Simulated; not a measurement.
Input:
A basis named .json is the Basis Set Exchange file of that set.

Input:
```yaml
crystal:
  periodic: [false, false, false]
  atoms:
    - {symbol: Ba, position_ang: [-0.00000000, -0.00000000, -0.24333519]}
    - {symbol: O, position_ang: [0.00000000, 0.00000000, 1.70334633]}
basis:
  gaussian:
    orbitals: def2-TZVPPD.json
magnetization: {spin_polarized: false}
correlation: {method: ccsd_t, electrons: outside_noble_gas}
```

Q: Predict the final energy.

A: -100.28080 Eh (CCSD(T)/def2-TZVPPD). The basis has 80 functions.
